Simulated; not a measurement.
System: ZrO, net charge 0, singlet state. 
Structure (B3LYP-D3(BJ)/def2-TZVP minimum search):
```
Zr
O 1 1.7178
```

Quantity: vertical electron affinity (to the doublet state of charge -1; a negative value means that the extra electron is unbound and the number depends on the basis; each state is the SCF solution reached for its spin; the UHF <S^2> is 1.36 for the doublet (pure: 0.75); for the doublet T1 is 0.094; for the singlet the Hartree-Fock reference is unstable and T1 is 0.032), in eV. Cores are frozen in MP2, double hybrids, RPA and coupled cluster. Open shells: UHF or UKS. Spin-orbit coupling is left out. The frozen core is the preceding noble-gas configuration, with the filled d and f shells of earlier blocks. Past Kr the def2 sets carry scalar-relativistic core potentials. Anions need diffuse functions: plain sets have none, and the def2-D sets add few, on some elements no p functions. CBS(X,Y): correlation extrapolated as X^-3; Hartree-Fock from the larger set. The bracket is a focal-point correction in the basis named.

| level | program | vertical electron affinity (eV) |
|---|---|---|
| HF/def2-QZVPPD | unnamed code | 1.15 |
| SVWN5/def2-TZVPD | unnamed code | 1.19 |
| PBE/def2-TZVPD | unnamed code | 1.20 |
| r2SCAN/def2-TZVPD | unnamed code | 1.48 |
| CAM-B3LYP/def2-TZVPD | unnamed code | 1.19 |
| wB97M-V/def2-TZVPD | unnamed code | 1.07 |
| wB97X/def2-TZVPD | unnamed code | (withheld) |
| B2PLYP/def2-TZVPD | unnamed code | 0.97 |
| MP2/def2-SVPD | unnamed code | 0.53 |
| MP2/def2-TZVPPD | unnamed code | 0.56 |
| RI-MP2/def2-QZVPPD | unnamed code | (withheld) |
| RI-MP2/CBS(def2-TZVPPD,def2-QZVPPD) | unnamed code | 0.62 |
| SCS-MP2/def2-SVPD | unnamed code | (withheld) |
| SCS-MP2/def2-TZVPPD | unnamed code | 0.47 |
| CCSD/def2-TZVPPD | unnamed code | (withheld) |
| CCSD(T)/def2-SVPD | unnamed code | (withheld) |
| CCSD(T)/def2-TZVPPD | unnamed code | 0.98 |
| CCSD(T)/def2-QZVPPD | unnamed code | 1.03 |
| RI-MP2/CBS(def2-TZVPPD,def2-QZVPPD)+[CCSD(T)-MP2]/def2-TZVPPD | unnamed code | 1.04 |

Task: Some entries are withheld; supply them.

Result: 
- wB97X/def2-TZVPD, vertical electron affinity (eV): 1.09
- RI-MP2/def2-QZVPPD, vertical electron affinity (eV): 0.61
- SCS-MP2/def2-SVPD, vertical electron affinity (eV): 0.46
- CCSD/def2-TZVPPD, vertical electron affinity (eV): 1.02
- CCSD(T)/def2-SVPD, vertical electron affinity (eV): 0.90
